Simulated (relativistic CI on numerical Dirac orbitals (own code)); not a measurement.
# Inner-shell lines of Cm LXV

Calculated at this level of theory: Dirac-Coulomb-Breit CI, KLI orbitals optimised for each configuration, a model potential for QED, unscaled Slater integrals (own radial code, finite nucleus).

CI space (outside the closed core 1s2 2s2 3s2 3p6 3d10): 2p6 4s2 4p2, 2p5 4s2 4p2 4d, 2p5 4s2 4p2 5s, 2p5 4s2 4p2 5d, 2p5 4s 4p3 5s, 2p6 4s 4p3. Levels of other configurations are missing.

The table holds the strongest lines. The upper levels have an inner-shell vacancy. Auger decay, open to those above the ionisation limit, is not computed, and radiative decays to configurations outside the model are missing too. Absolute energies can be off by a few tenths of a per cent, so close lines can change order. LS names give the leading component, which can be well under half, for lower levels too. Brackets number the levels in order of energy.

```csv
E (eV),Upper,Lower,A (s⁻¹),gA (s⁻¹)
18880.8,2p5 4s2 4p2 4d 3D°_2 [61],2p6 4s2 4p2 3P_1 [2],1.38e+15,6.88e+15
18881.1,2p5 4s2 4p2 4d 3D°_3 [66],2p6 4s2 4p2 1D_2 [3],1.20e+15,8.42e+15
18881.3,2p5 4s2 4p2 4d 3D°_3 [104],2p6 4s2 4p2 3P_2 [6],1.66e+15,1.17e+16
18881.5,2p5 4s2 4p2 4d 3D°_1 [23],2p6 4s2 4p2 3P_0 [1],1.94e+15,5.83e+15
18890.0,2p5 4s2 4p2 4d 3P°_2 [108],2p6 4s2 4p2 3P_2 [6],8.49e+14,4.25e+15
18890.6,2p5 4s2 4p2 4d 1F°_3 [71],2p6 4s2 4p2 1D_2 [3],5.36e+14,3.75e+15
18892.8,2p5 4s2 4p2 4d 1D°_2 [74],2p6 4s2 4p2 1D_2 [3],1.48e+15,7.42e+15
18893.3,2p5 4s2 4p2 4d 3D°_1 [68],2p6 4s2 4p2 3P_1 [2],1.11e+15,3.33e+15
18894.2,2p5 4s2 4p2 4d 3P°_1 [75],2p6 4s2 4p2 1D_2 [3],1.45e+15,4.36e+15
18907.5,2p5 4s2 4p2 4d 3P°_2 [114],2p6 4s2 4p2 3P_2 [6],7.11e+14,3.55e+15
20454.9,2p5 4s2 4p2 5d 3P°_2 [288],2p6 4s2 4p2 3P_2 [6],7.20e+14,3.60e+15
23489.8,2p5 4s2 4p2 4d 3D°_1 [313],2p6 4s2 4p2 3P_0 [1],1.42e+15,4.25e+15
23492.5,2p5 4s2 4p2 4d 3D°_1 [320],2p6 4s2 4p2 3P_1 [2],1.30e+15,3.89e+15
23494.2,2p5 4s2 4p2 4d 1F°_3 [323],2p6 4s2 4p2 1D_2 [3],1.32e+15,9.23e+15
23495.2,2p5 4s2 4p2 4d 3D°_2 [321],2p6 4s2 4p2 3P_1 [2],8.11e+14,4.06e+15
23507.9,2p5 4s2 4p2 4d 3D°_1 [351],2p6 4s2 4p2 3P_2 [6],1.22e+15,3.65e+15
23508.3,2p5 4s2 4p2 4d 3P°_2 [352],2p6 4s2 4p2 3P_2 [6],1.23e+15,6.14e+15
23509.3,2p5 4s2 4p2 4d 3P°_1 [325],2p6 4s2 4p2 1D_2 [3],1.36e+15,4.07e+15
23512.4,2p5 4s2 4p2 4d 3D°_3 [353],2p6 4s2 4p2 3P_2 [6],1.38e+15,9.68e+15
25120.0,2p5 4s2 4p2 5d 3D°_3 [455],2p6 4s2 4p2 3P_2 [6],6.62e+14,4.63e+15
```

Cost: the run behind this took 1.5 s of wall time on one thread (processor not recorded).
